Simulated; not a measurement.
Problem. Excited configurations of the actinium ion Ac3+: one electron is placed in a higher orbital outside [Hg] 6p5. The ground configuration is [Rn]. All-electron calculation, scalar-relativistic Kohn-Sham, SCAN, spin-polarised, spherical densities, finite nucleus; open shells are filled with parallel spins first (spin-orbit coupling, left out, can overturn this in heavy ions); meta-GGA in the generalised Kohn-Sham scheme; Fermi nuclear charge, rms radius 5.6697 fm. Program: a radial shooting solver on a logarithmic mesh with Libxc functionals. Excitation = E - E(ground); binding = E(ion) - E, where the ion is the core of charge +4; n* = 4/sqrt(2 binding) in atomic units, and the quantum defect is n - n*.

| outer orbital | excitation (eV) | binding (eV) | n* | quantum defect | eigenvalue (eV) | <r> (bohr) |
|---|---|---|---|---|---|---|
| 6f | 34.455 | 12.559 | 4.163 | 1.837 | -10.790 | 5.049 |
| 7p | 27.515 | 19.499 | 3.341 | 3.659 | -17.524 | 4.141 |
| 7d | 33.383 | 13.631 | 3.996 | 3.004 | -12.057 | 5.487 |
| 7f | 38.804 | 8.210 | 5.149 | 1.851 | -7.234 | 8.568 |

Estimate the row for 5f.

Solution. excitation (eV) 20.816; binding (eV) 26.198; n* 2.883; quantum defect 2.117; eigenvalue (eV) -20.311; <r> (bohr) 1.723. The Delta-SCF ionisation energy is 47.014 eV (NIST Atomic Spectra Database: 45 eV, semi-empirical). Self-interaction in the functional shifts the binding energies and quantum defects, so they are the method's values and not measured ones. Open shells are spherical and high-spin; term and fine-structure splittings are not resolved. Spin-orbit splitting is averaged out at the scalar-relativistic level.

Timing: 7 timed runs behind this needed 0.27 to 0.39 s of wall time each (median 0.37 s), on one thread (processor not recorded).
